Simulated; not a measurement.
One change: `C[SiH](F)F` becomes `C[Si](C)(F)F`.

PBE0-D4/def2-TZVP geometries, multiplicity 1.

| property | `C[SiH](F)F` |
| --- | --- |
| LUMO energy (PBE0/def2-TZVPP) / eV | 1.05 |
| HOMO–LUMO gap (B3LYP/def2-TZVPP) / eV | 9.95 |
| size of the dipole moment (ωB97M-V/def2-TZVPP) / D | 2.10 |
| HOMO–LUMO gap (ωB97M-V/def2-TZVPP) / eV | 14.18 |
| HOMO energy (PBE0/def2-TZVPP) / eV | -9.37 |
| HOMO–LUMO gap (PBE/def2-TZVPP) / eV | 8.05 |

(1) Give the same properties after the change, and the shifts. (An estimate is asked.)

Results:

(1) The program gave:
```csv
property,`C[Si](C)(F)F`,shift
LUMO energy (PBE0/def2-TZVPP) / eV,0.95,-0.10
HOMO–LUMO gap (B3LYP/def2-TZVPP) / eV,9.36,-0.59
size of the dipole moment (ωB97M-V/def2-TZVPP) / D,2.29,0.19
HOMO–LUMO gap (ωB97M-V/def2-TZVPP) / eV,13.57,-0.61
HOMO energy (PBE0/def2-TZVPP) / eV,-8.98,0.39
HOMO–LUMO gap (PBE/def2-TZVPP) / eV,7.71,-0.34
```

With PBE0 the HOMO rises by 0.39 eV and the LUMO falls by 0.10 eV, so the gap narrows by about 0.49 eV. PBE moves the HOMO by 0.37 eV and ωB97M-V by 0.41 eV. The zero-point energy changes by 74.4 kJ/mol with +9 modes. Dipoles are sizes alone; their direction can turn.

B3LYP here is the variant with VWN-RPA as its local correlation; programs differ in this.

Positive LUMOs are unbound, so they and the gaps depend on the basis.

Wall-clock times of runs on species here (8 to 11 atoms): PBE0-D4/def2-TZVPP single point (2 runs), 2.6 to 3.9 s each; B97M-V/def2-TZVPP single point (2 runs), 8 to 9 s each; PBE0-D4/def2-TZVP relaxation (2 runs), 18 to 25 s each; PBE0-D4/def2-TZVP vibrational analysis (2 runs), 2 to 2.1 min each. They ran on 2 to 4 threads of AMD EPYC 7R13 or Arm Neoverse V2. The hosts were shared with other jobs. The program was a development build.
